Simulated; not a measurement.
Reactions of `[F][Ga]([F])[O][SiH3]`.

Computed with an electronic-structure code on PBE0-D4/def2-TZVP structures; ΔE is electronic, products minus reactants. CCSD(T)/CBS adds triple-zeta CCSD(T) − MP2 to the extrapolated MP2 energy (def2 sets, frozen cores). This one scheme is used for every species. DFT in def2-TZVPP. def2 core potentials past Kr. For Ga, Ge, Mo outer-core shells are correlated without core-valence functions, which leaves a few kJ/mol of doubt a bond. Scalar relativity is left out up to krypton. Each species was taken in one conformer, which may not be the lowest.

```json
{"reaction": "`[F][Ga]([F])[O][SiH3]` + difluoromethane → `[F][Ga]([F])[F]` + `FCO[SiH3]`", "ωB97X-V (eV)": "-0.06", "ωB97M-V (eV)": "-0.06"}
{"reaction": "`[F][Ga]([F])[O][SiH3]` + `C[NH][GeH3]` → `C[N]([SiH3])[GeH3]` + `[OH][Ga]([F])[F]`", "ωB97X-V (eV)": "0.43", "ωB97M-V (eV)": "0.41"}
{"reaction": "`[F][Ga]([F])[O][SiH3]` + CH₃OH → `CO[SiH3]` + `[OH][Ga]([F])[F]`", "ωB97X-V (eV)": "0.08", "ωB97M-V (eV)": "0.07"}
{"reaction": "`[F][Ga]([F])[O][SiH3]` + `[CH3][GeH2][C]#CF` → `FC#[C][GeH2][SiH3]` + `C[O][Ga]([F])[F]`", "ωB97X-V (eV)": "1.74", "ωB97M-V (eV)": "1.80"}
{"reaction": "`[F][Ga]([F])[O][SiH3]` + `[NH]=[Mo](=[NH])([NH2])[Cl]` → `[NH2][Ga]([F])[O][SiH3]` + `[NH]=[Mo](=[NH])([F])[Cl]`", "ωB97X-V (eV)": "-0.23", "ωB97M-V (eV)": "-0.22"}
{"reaction": "`[F][Ga]([F])[O][SiH3]` + `C[O][Al]([Cl])[Cl]` → `C[O][Ga]([F])[F]` + `[SiH3][O][Al]([Cl])[Cl]`", "ωB97X-V (eV)": "-0.08", "ωB97M-V (eV)": "-0.08"}
```

Task: Give the CCSD(T)/CBS values in the same order. (Estimate.)

Result: Computed: -0.02, 0.41, 0.10, 1.82, -0.19, -0.09 eV.

Largest T1 diagnostic: 0.021, for `[NH]=[Mo](=[NH])([F])[Cl]`.

Wall times of runs on species here (4 to 13 atoms): PBE0-D4/def2-TZVPP single point (17 runs), 0.45 to 20 s each on 2 to 4 threads; PBE0-D4/def2-TZVP vibrational analysis (17 runs), 7 s to 9.5 min each on 2 to 4 threads, plus one NVIDIA H100 GPU for one of the runs. They ran on various AMD EPYC, Arm Neoverse and Intel Xeon processors (where recorded). Some hosts and some GPUs were shared, and the program was a development build.
